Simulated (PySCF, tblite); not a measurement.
Isomers of C4H5N2P, one GFN2-xTB conformer each. Single-point energies are computed at PBE0/pcSseg-1 (PySCF, gas phase, no added dispersion term), electronic only.

```json
{"SMILES": "C=Cn1cpcn1", "GFN2-xTB relative energy (kJ/mol)": "0.0"}
{"SMILES": "C=Cc1[nH]ncp1", "GFN2-xTB relative energy (kJ/mol)": "11.9"}
```

Conformers: `[CH2:1]=[CH:2][n:3]1[cH:4][p:5][cH:6][n:7]1` with C1–C2–N3–C4 180°; `[CH2:1]=[CH:2][c:3]1[nH:4][n:5][cH:6][p:7]1` with C1–C2–C3–N4 180°.

What does PBE0/pcSseg-1 give for the same structures?

| SMILES | PBE0/pcSseg-1 E (Eh) | PBE0/pcSseg-1 (kJ/mol) | GFN2-xTB (kJ/mol) | point group |
| --- | --- | --- | --- | --- |
| C=Cc1[nH]ncp1 | -605.76391 | 0.0 | 11.9 | Cs |
| C=Cn1cpcn1 | -605.75720 | 17.6 | 0.0 | Cs |

GFN2-xTB puts C=Cn1cpcn1 lowest instead. As drawn, the lower has an N–H bond, which the higher lacks.

Which frontier levels, dipoles and rotational constants go with these structures?

```
       SMILES  HOMO (eV, PBE0/pcSseg-1)  LUMO (eV)  dipole (D)     A, B, C (MHz)
C=Cc1[nH]ncp1                     -6.58      -1.59        2.50  4884, 1917, 1377
   C=Cn1cpcn1                     -6.81      -1.25        2.08  7226, 1585, 1300
```

What happens when harmonic zero-point energies from GFN2-xTB frequencies are added?

```tsv
SMILES	ZPE (kJ/mol)	electronic (kJ/mol)	with ZPE (kJ/mol)
C=Cc1[nH]ncp1	224.8	0.0	0.0
C=Cn1cpcn1	224.6	17.6	17.4
```

The zero-point energies span 0.2 kJ/mol. The order is unchanged.

Of two of the runs behind this (PBE0/pcSseg-1 NMR shielding; inputs of 12 atoms), the shorter took 15 s of wall time and the longer 42 s, on one thread (processor not recorded).
